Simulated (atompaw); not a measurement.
## PBE PAW (atompaw) dataset for rhodium (Rh), scalar-relativistic all-electron reference.

Input for atompaw 4.2.0.5:

```
Rh 45
GGA-PBE scalarrelativistic loggrid 1500 logderivrange -3 5 201
5 5 4 0 0 0
5 0 0.5
5 1 0
4 2 8
0 0 0
c
c
c
c
v
c
c
c
v
c
v
2
3.00 2.70 2.60 2.30
y
0.15
n
y
4.6
n
y
-0.2
n
custom rrkj gramschmidtortho sinc
3 0 troulliermartins
2.75
2.75
3.00
3.00
3.00
3.00
PWSCFOUT
UPFDX 0.0125d0 UPFXMIN -7.d0 UPFZMESH 45.d0
END
```

Command:

```bash
atompaw < Rh.input > Rh.log
```

The program printed (summary file):

```
[... start of the log left out ...]
   Valence                  :     -308.53047551684955

 PAW parameters:
       lmax =            2
         rc =    3.0084594987461006
        irc =         1120
   rc_shape =    2.7123767607410136
    rc_vloc =    2.6203052780144005
    rc_core =    2.3020172898625950
   Vloc: Norm-conserving Troullier-Martins with l= 3;e=   0.0000E+00
   Projector type: RRKJ pseudization + Gram-Schmidt ortho.
   Sinc^2 compensation charge shape zeroed at   2.7124E+00

 Number of basis functions     6
 No.   n  nodes  l      Energy         Cp coeff         Occ
  1    5    4    0   -0.5455882E+00  0.1000000E+01  0.5000000E+00
  2  999    5    0    0.1500000E+00  0.3594895E-02  0.0000000E+00
  3    5    3    1   -0.2477533E+00  0.1000000E+01  0.0000000E+00
  4  999    4    1    0.4600000E+01  0.1661210E+00  0.0000000E+00
  5    4    1    2   -0.7057986E+00  0.1000000E+01  0.8000000E+01
  6  999    2    2   -0.2000000E+00  0.9945141E+00  0.0000000E+00

 Eigenvalues of overlap operator (in the basis of projectors):
    1       -5.01497641E-01
    2        2.79855424E-02
    3        4.98259758E-02
    4        1.39781394E+00
    5        3.16611120E+00
    6        9.93870753E+01

The overlap operator has at least one negative eigenvalue!
It might be not positive definite...
Program is stopping.
This probably means that your projectors are too similar
or that your PAW basis is incomplete.
Advice: try to change your input parameters (f.i. : reference energies).
```

The run stopped because the overlap operator built from these waves and projectors is not positive definite.

The run took about 3.3 s on one core of a shared server CPU.
